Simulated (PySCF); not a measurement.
**Finite-field polarisability of Rn²⁺ (radon, charge +2)**

[Xe] 4f14 5d10 6s2 6p4, high-spin 3P determinant. Computed with PySCF 2.14 in def2-TZVPPD with the def2 core potential (60 electrons), with a scalar-relativistic core potential. Frozen: 5s2 5p6 5d10. Energy changes in a uniform field (μhartree):

| axis | F (au) | HF | MP2 | CCSD | CCSD(T) |
| --- | --- | --- | --- | --- | --- |
| x | 0.0037 | -101.613 | -101.534 | -101.401 | -101.367 |
| x | 0.0074 | -406.484 | -406.166 | -405.645 | -405.506 |
| y | 0.0036 | -101.880 | -101.756 | -101.367 | -101.395 |
| y | 0.0072 | -407.587 | -407.093 | -405.545 | -405.656 |

By symmetry the remaining axis equals x.

(1) Derive α along x at CCSD(T) from the two fields.

(2) And the mean polarisability at each level?

Spin-orbit coupling is strong in this species (close to jj coupling), so the high-spin LS determinant is a model state, not a physical level.

## Answers

(1) With ΔE = −αF²/2 − γF⁴/24, α = −(16 ΔE(F) − ΔE(2F))/(6F²) = 14.81 bohr³.

(2) The components xx, yy, zz at CCSD(T) are 14.81, 15.65, 14.81, the third axis being equal by symmetry to one of the two computed. Means: HF 15.14, MP2 15.12, CCSD 15.09, CCSD(T) 15.09 bohr³.
